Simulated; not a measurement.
Gas-phase electronic energies from the program, PBE0-D4/def2-TZVP geometries. CBS: MP2 limit from def2 TZ/QZ plus the TZ coupled-cluster correction, frozen cores. This one scheme is used for every species. Functionals use def2-TZVPP. B3LYP here is the variant with VWN-RPA as its local correlation; programs differ in this. For Ga outer-core shells are correlated without core-valence functions, which leaves a few kJ/mol of doubt a bond. Scalar relativity is left out up to krypton. One conformer a species, not always the lowest.

Consider the ligand exchange at a Ga–N bond: `[CH3][Ga]([CH3])[NH2]` + `CN(C)N` → `CN(C)[NH][Ga]([CH3])[CH3]` + NH₃.

(1) Is it downhill or uphill in electronic energy at CCSD(T)/CBS, and by how much? (An estimate is asked.)

(2) What do these levels give: B3LYP-D4, ωB97M-V, PBE0, SCS-MP2/def2-TZVPP, CCSD/def2-TZVPP, MP2/def2-QZVPP? (An estimate is asked.)

Largest T1 diagnostic among the species: 0.012.

Answers

(1) The program gave: Downhill: ΔE = -4.0 kJ/mol.

(2) Computed: B3LYP-D4 -6.1, ωB97M-V -1.6, PBE0 2.3, SCS-MP2/def2-TZVPP -4.3, CCSD/def2-TZVPP -2.7, MP2/def2-QZVPP -6.5 kJ/mol.

In def2-TZVPP, CCSD(T) changes the Hartree–Fock value by −14.8 kJ/mol (the triples alone add −2.7 kJ/mol) and MP2 changes it by −16.8 kJ/mol. The D4 term adds −9.2 kJ/mol with B3LYP and −5.8 kJ/mol with PBE0; it sums over pairs of atoms, weighted by their polarisabilities, and B3LYP, whose exchange is more repulsive, gets the larger term.

Wall times of runs on species here (4 to 20 atoms): PBE0-D4/def2-TZVPP single point (4 runs), 0.46 to 3.1 s each on 2 to 4 threads, plus one NVIDIA H100 GPU for one of the runs; PBE0-D4/def2-TZVP vibrational analysis (2 runs), 7.5 s to 3 min each on 2 to 4 threads. The processor was AMD EPYC 7R13 (where recorded). Some hosts and some GPUs were shared with other jobs. The program was a development build.
